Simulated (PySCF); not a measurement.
C3H11FO3Si3.
Atom-mapped SMILES: `[CH3:1][C@@H:2]([F:3])[CH2:4][SiH:5]1[O:6][SiH2:7][O:8][SiH2:9][O:10]1`

Cartesian coordinates in Å at the PBE0-D3(BJ)/def2-SVP level; atoms count from 1:
```xyz
21
C3H11FO3Si3 angstrom
C     -3.490    0.682   -0.607
C     -2.139    0.541    0.051
F     -2.332    0.079    1.351
C     -1.194   -0.416   -0.651
Si     0.326   -0.816    0.358
O      1.448   -1.551   -0.638
Si     3.064   -1.277   -0.899
O      3.468    0.121   -0.093
Si     2.577    1.185    0.824
O      1.022    0.608    0.884
H     -4.130    1.369   -0.035
H     -3.382    1.076   -1.629
H     -3.991   -0.296   -0.663
H     -1.654    1.529    0.142
H     -1.715   -1.360   -0.892
H     -0.858    0.015   -1.609
H      0.068   -1.707    1.515
H      3.866   -2.405   -0.358
H      3.302   -1.100   -2.356
H      3.149    1.252    2.194
H      2.576    2.523    0.176
```

NICS = −σ at a ghost point: NICS(0) at the centroid of the ring atoms, NICS(1) 1 Å to either side along the normal of their mean plane, zz for the tensor component along that normal. Level: GIAO KT2/pcSseg-1 (PySCF, non-relativistic, gas phase) on the PBE0-D3(BJ)/def2-SVP geometry, one conformer.

Ring bond lengths (Å): Si5–O6 1.671, O6–Si7 1.660, Si7–O8 1.664, O8–Si9 1.663, Si9–O10 1.661, O10–Si5 1.669.

Question: What do the NICS probes read (ppm)?

Answer: 
```tsv
ring	type	NICS(0)	NICS(1), two faces	NICS(1)zz, two faces	rms pucker (Å)	centre to ring atoms, mean (Å)
Si5–O6–Si7–O8–Si9–O10	6-membered ring with 3 O and 3 Si; formal bonds all single	-1.9	0.2 / 0.0	4.0 / 5.0	0.05	1.65
```

Question: What do they say, and how far can they be read as aromaticity?

Answer: 
- Si5–O6–Si7–O8–Si9–O10: mean NICS(1)zz 4.5 ppm, deshielded. Si5, Si7, Si9 have four or more neighbours, so the value isn't read as a sign of a π ring current.

Question: Give the inner angles of the rings.

Answer: 
- Si5–O6–Si7–O8–Si9–O10: Si5 106.5°, O6 132.4°, Si7 107.4°, O8 132.4°, Si9 107.4°, O10 132.5°; sum 718.6° against 720° for a flat convex ring.

Question: How do the values depend on the level or the medium?

Answer: 
```
             level  NICS(0), Si5–O6–Si7–O8–Si9–O10  mean NICS(1)zz, Si5–O6–Si7–O8–Si9–O10
 KT2/pcSseg-1, gas                            -1.9                                    4.5
PBE0/pcSseg-1, gas                            -2.0                                    4.0
```

The geometry is the same throughout.

Wall time of the runs with 21 atoms in the input: PBE0/pcSseg-1 NMR shielding, 48 s; KT2/pcSseg-1 NMR shielding, 59 s. They ran on one thread (processor not recorded). Each time covers all that its run computed.
